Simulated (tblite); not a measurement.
Record of a relaxation.

Compound: C3H11FSi2.
SMILES with atom numbers: `[F:1][CH2:2][C@@H:3]([SiH3:4])[CH2:5][SiH3:6]` (hydrogens: H7, H8 on C2; H9 on C3; H10, H11, H12 on Si4; H13, H14 on C5; H15, H16, H17 on Si6)

Computed with GFN2-xTB (tblite), gas phase: L-BFGS steps from a force-field or distance-geometry start until the largest atomic force falls under 0.01 eV/Å. 7 of its 157 geometries are shown.

Step 0: E = -549.7061 eV, largest atomic force 1.913 eV/Å
```
atom  x, y, z in Å  |  force x, y, z in eV/Å
F1      0.790   -2.045   -0.096   -0.746  -0.050   0.400
C2     -0.393   -1.444    0.328   -0.533  -0.985   0.484
C3     -0.512   -0.022   -0.101   -0.614   0.523  -1.091
Si4    -2.135    0.691    0.528   -1.098   0.110   0.097
C5      0.582    0.808    0.500    0.664   0.716   0.696
Si6     2.256    0.191   -0.037    1.845  -0.304  -0.403
H7     -1.242   -2.064   -0.051    0.632   0.231   0.009
H8     -0.437   -1.512    1.449    0.375  -0.033  -0.768
H9     -0.507    0.079   -1.223    0.288  -0.342   0.856
H10    -1.872    1.893    1.305   -0.015   0.101   0.053
H11    -3.040    1.012   -0.585    0.093  -0.035   0.078
H12    -2.797   -0.296    1.391   -0.007   0.055  -0.005
H13     0.538    0.702    1.617   -0.157   0.546  -0.843
H14     0.531    1.878    0.184   -0.363  -0.753   0.554
H15     3.143    1.350   -0.366   -0.301  -0.265   0.169
H16     2.915   -0.583    1.045   -0.209   0.183  -0.244
H17     2.172   -0.626   -1.250    0.147   0.302  -0.044
```

Step 26: E = -550.0582 eV, largest atomic force 0.096 eV/Å
```
atom  x, y, z in Å  |  force x, y, z in eV/Å
F1      0.668   -2.100   -0.084    0.063  -0.011  -0.005
C2     -0.466   -1.482    0.397    0.015   0.005   0.010
C3     -0.538   -0.033   -0.035   -0.021   0.017  -0.001
Si4    -2.213    0.708    0.532   -0.064   0.035   0.018
C5      0.653    0.776    0.484    0.022  -0.005  -0.020
Si6     2.386    0.206   -0.092    0.051  -0.023  -0.023
H7     -1.309   -2.060    0.005   -0.044  -0.019   0.025
H8     -0.428   -1.571    1.485    0.030  -0.040   0.063
H9     -0.508   -0.026   -1.129    0.078   0.018  -0.053
H10    -1.982    1.949    1.276   -0.004  -0.053  -0.032
H11    -3.036    0.976   -0.649   -0.007   0.009   0.014
H12    -2.912   -0.252    1.394    0.025   0.042  -0.008
H13     0.633    0.789    1.576   -0.043  -0.015   0.032
H14     0.519    1.810    0.166   -0.026   0.043  -0.008
H15     3.203    1.427   -0.187   -0.007  -0.031   0.008
H16     2.993   -0.676    0.905   -0.049  -0.019  -0.030
H17     2.330   -0.430   -1.406   -0.018   0.047   0.011
```

Step 52: E = -550.0794 eV, largest atomic force 0.017 eV/Å
```
atom  x, y, z in Å  |  force x, y, z in eV/Å
F1      0.655   -2.123   -0.101    0.005  -0.006   0.002
C2     -0.435   -1.488    0.459   -0.004   0.003  -0.011
C3     -0.533   -0.052   -0.021   -0.008   0.008  -0.005
Si4    -2.220    0.707    0.485   -0.009   0.008   0.008
C5      0.644    0.783    0.492   -0.005   0.004  -0.003
Si6     2.368    0.216   -0.108   -0.006   0.000   0.011
H7     -1.308   -2.078    0.165   -0.013   0.000   0.003
H8     -0.300   -1.542    1.544    0.011   0.000  -0.013
H9     -0.474   -0.080   -1.115    0.009  -0.010  -0.005
H10    -1.984    1.976    1.173   -0.010   0.003   0.004
H11    -3.031    0.939   -0.710    0.001  -0.016   0.003
H12    -2.928   -0.204    1.387    0.005   0.000   0.003
H13     0.619    0.798    1.584    0.009   0.004  -0.002
H14     0.493    1.815    0.169    0.014   0.009  -0.001
H15     3.258    1.376    0.028    0.000   0.005  -0.003
H16     2.889   -0.864    0.724   -0.003  -0.011  -0.004
H17     2.281   -0.167   -1.516    0.004  -0.002   0.013
```

Step 78: E = -550.0842 eV, largest atomic force 0.061 eV/Å
```
atom  x, y, z in Å  |  force x, y, z in eV/Å
F1      0.608   -2.083   -0.279   -0.001  -0.036   0.020
C2     -0.417   -1.459    0.402    0.017   0.025  -0.008
C3     -0.536   -0.007   -0.028   -0.013  -0.034  -0.048
Si4    -2.239    0.693    0.505    0.027  -0.024   0.021
C5      0.648    0.819    0.483   -0.033  -0.036   0.011
Si6     2.366    0.176   -0.053   -0.008  -0.011  -0.008
H7     -1.320   -2.039    0.181    0.022   0.046  -0.008
H8     -0.177   -1.541    1.467   -0.009  -0.016  -0.005
H9     -0.490   -0.008   -1.121    0.001   0.003  -0.061
H10    -2.071    2.043    1.032    0.015   0.048   0.015
H11    -3.146    0.724   -0.644    0.009  -0.027   0.009
H12    -2.796   -0.176    1.545   -0.018   0.029   0.019
H13     0.603    0.872    1.573   -0.006   0.013   0.032
H14     0.538    1.844    0.120   -0.030  -0.026   0.014
H15     3.299    1.289    0.148    0.026   0.027  -0.001
H16     2.802   -0.947    0.774   -0.014   0.004   0.011
H17     2.319   -0.187   -1.467    0.016   0.013  -0.014
```

Step 104: E = -550.1156 eV, largest atomic force 0.086 eV/Å
```
atom  x, y, z in Å  |  force x, y, z in eV/Å
F1      0.545   -2.053   -0.567   -0.040  -0.018   0.049
C2     -0.419   -1.466    0.229   -0.026   0.010   0.019
C3     -0.552    0.008   -0.086    0.003   0.048  -0.029
Si4    -2.210    0.687    0.578    0.019   0.042   0.019
C5      0.621    0.825    0.459    0.008   0.016   0.022
Si6     2.364    0.155    0.064    0.004   0.024   0.003
H7     -1.353   -2.004    0.033    0.047  -0.065  -0.030
H8     -0.109   -1.632    1.265   -0.005  -0.011   0.009
H9     -0.541    0.088   -1.178   -0.012   0.022  -0.053
H10    -2.142    2.146    0.532   -0.044   0.014  -0.034
H11    -3.313    0.184   -0.241   -0.005  -0.008   0.019
H12    -2.379    0.263    1.970    0.001  -0.023  -0.014
H13     0.520    0.912    1.544    0.012  -0.020   0.034
H14     0.535    1.841    0.068    0.013  -0.003  -0.003
H15     3.298    1.223    0.443    0.005  -0.028   0.004
H16     2.623   -1.027    0.884    0.048  -0.008   0.004
H17     2.505   -0.138   -1.358   -0.027   0.008  -0.019
```

Step 130: E = -550.1335 eV, largest atomic force 0.040 eV/Å
```
atom  x, y, z in Å  |  force x, y, z in eV/Å
F1      0.603   -2.057   -0.426   -0.002   0.001  -0.018
C2     -0.458   -1.470    0.234    0.005  -0.008   0.003
C3     -0.545    0.010   -0.078    0.010  -0.015  -0.001
Si4    -2.205    0.714    0.552   -0.015  -0.034  -0.015
C5      0.633    0.783    0.521    0.009  -0.009   0.000
Si6     2.374    0.163    0.033    0.024   0.019   0.021
H7     -1.350   -2.011   -0.097   -0.021   0.003   0.011
H8     -0.292   -1.648    1.301    0.003   0.001   0.004
H9     -0.499    0.105   -1.168    0.002   0.012  -0.012
H10    -2.228    2.146    0.268   -0.016   0.024  -0.010
H11    -3.320    0.034   -0.112    0.020   0.017  -0.003
H12    -2.298    0.487    1.996    0.010   0.006   0.005
H13     0.541    0.778    1.610    0.030  -0.010   0.000
H14     0.548    1.828    0.215   -0.019  -0.016   0.008
H15     3.300    1.227    0.439    0.005   0.016  -0.016
H16     2.738   -1.048    0.764   -0.014  -0.003   0.001
H17     2.452   -0.028   -1.414   -0.032  -0.003   0.023
```

Step 156: E = -550.1377 eV, largest atomic force 0.009 eV/Å
```
atom  x, y, z in Å  |  force x, y, z in eV/Å
F1      0.589   -2.072   -0.421    0.007  -0.005   0.000
C2     -0.467   -1.479    0.242    0.003  -0.002  -0.001
C3     -0.533    0.005   -0.059    0.006   0.001   0.000
Si4    -2.202    0.726    0.524    0.003  -0.004  -0.001
C5      0.640    0.760    0.574    0.004   0.003  -0.002
Si6     2.376    0.181    0.022    0.002   0.006  -0.001
H7     -1.365   -2.006   -0.095   -0.006   0.004   0.000
H8     -0.306   -1.668    1.308    0.001   0.003   0.003
H9     -0.458    0.111   -1.147   -0.007  -0.003  -0.002
H10    -2.239    2.144    0.170   -0.001   0.001  -0.002
H11    -3.301    0.009   -0.124   -0.001   0.004  -0.001
H12    -2.303    0.570    1.976   -0.003   0.000   0.005
H13     0.563    0.694    1.662    0.000  -0.008  -0.003
H14     0.536    1.818    0.326    0.003   0.003   0.003
H15     3.306    1.265    0.363   -0.007   0.000   0.003
H16     2.781   -1.023    0.742   -0.003   0.000  -0.001
H17     2.376   -0.023   -1.425   -0.001  -0.003   0.000
```

Q: Summarise the path.

A: The energy falls by 9.95 kcal/mol from step 0 to step 156; nine tenths of that is first reached at step 91. It rises by more than 0.2 meV at steps 84, 90 and 93. The largest force goes from 1.913 to 0.009 eV/Å. Among the bonds C5–Si6 changes most, from 1.863 to 1.911 Å; the atoms move by 0.581 Å rms after alignment.

Q: Follow the three bonds and two angles with the largest change from start to end.

A: 
```tsv
step	E above end (kcal/mol)	largest force (eV/Å)	C5–Si6 (Å)	C3–C5 (Å)	C3–H9 (Å)	H13–C5–H14 (°)	C2–C3–H9 (°)
0	9.95	1.913	1.863	1.499	1.127	111.8	111.8
7	3.28	0.198	1.908	1.525	1.094	104.9	108.6
14	2.23	0.096	1.913	1.532	1.095	106.1	106.6
20	1.99	0.089	1.918	1.533	1.096	106.3	107.4
27	1.80	0.109	1.912	1.530	1.094	105.8	107.1
34	1.54	0.072	1.913	1.531	1.096	106.8	106.9
41	1.38	0.038	1.910	1.531	1.096	106.1	106.4
47	1.35	0.016	1.911	1.532	1.096	106.2	106.5
54	1.34	0.032	1.911	1.532	1.095	106.1	106.8
61	1.32	0.020	1.910	1.532	1.096	106.2	106.7
68	1.31	0.026	1.911	1.531	1.095	106.2	106.7
75	1.27	0.037	1.912	1.531	1.095	106.2	106.5
81	1.16	0.067	1.911	1.532	1.095	106.1	106.3
88	1.02	0.059	1.911	1.531	1.096	106.2	106.2
95	0.85	0.074	1.911	1.531	1.095	106.5	106.5
102	0.59	0.090	1.909	1.532	1.095	105.2	106.4
109	0.39	0.061	1.907	1.530	1.096	106.3	106.2
115	0.29	0.034	1.908	1.532	1.095	106.0	106.8
122	0.19	0.042	1.912	1.532	1.095	106.2	107.1
129	0.11	0.041	1.911	1.531	1.096	106.0	106.6
136	0.05	0.032	1.910	1.531	1.096	106.2	107.1
142	0.03	0.027	1.911	1.531	1.095	105.9	106.8
149	0.01	0.024	1.910	1.531	1.096	106.2	106.7
156	0.00	0.009	1.911	1.531	1.096	106.1	106.8
```

The cost below is that of the whole relaxation. Hardware: one thread, Arm Neoverse V1 (aarch64), shared host with 32 logical CPUs at a one-minute load of 26. Cost: 1.1 s of wall time.
